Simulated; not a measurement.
Md65+, 36 electrons, occupied as [Kr]. Method: non-relativistic Kohn-Sham, TPSS, spin-polarised, spherical densities, point nucleus; meta-GGA in the generalised Kohn-Sham scheme; relativity is left out, which matters for an element this heavy; computed with a radial shooting solver on a logarithmic mesh with Libxc functionals.

Normalised radial functions P(r) = r R(r), r in bohr:

| r | 3d | 4s |
|---|---|---|
| 0.001637 | 0.0003 | 0.2777 |
| 0.002064 | 0.0005 | 0.3345 |
| 0.002624 | 0.0011 | 0.4001 |
| 0.003336 | 0.0022 | 0.4699 |
| 0.00424 | 0.0044 | 0.5384 |
| 0.005348 | 0.0084 | 0.5947 |
| 0.006798 | 0.0165 | 0.6288 |
| 0.008642 | 0.0318 | 0.6189 |
| 0.01099 | 0.0606 | 0.5406 |
| 0.01385 | 0.1106 | 0.3774 |
| 0.01761 | 0.2011 | 0.1043 |
| 0.02239 | 0.3542 | -0.2618 |
| 0.02846 | 0.5995 | -0.6585 |
| 0.0359 | 0.9508 | -0.9519 |
| 0.04563 | 1.4418 | -0.9898 |
| 0.05801 | 2.0250 | -0.6063 |
| 0.07375 | 2.5877 | 0.1867 |
| 0.093 | 2.9353 | 1.0441 |
| 0.1182 | 2.9009 | 1.4477 |
| 0.1503 | 2.3959 | 0.8590 |
| 0.1911 | 1.5833 | -0.5841 |
| 0.241 | 0.8144 | -1.9133 |
| 0.3063 | 0.2908 | -2.2494 |
| 0.3894 | 0.0668 | -1.5187 |
| 0.495 | 0.0087 | -0.6052 |
| 0.6243 | 0.0006 | -0.1417 |
| 0.7936 | 0.0000 | -0.0156 |

3d: eigenvalue -8521.6 eV, 0 radial nodes, <r> = 0.123 bohr, 90 % of the charge inside 0.188 bohr. 4s: eigenvalue -4700.9 eV, 3 radial nodes at r = 0.0190, 0.0702, 0.175 bohr, <r> = 0.289 bohr, 90 % of the charge inside 0.406 bohr.

Cost: the run behind this needed 0.14 s on one thread (processor not recorded).
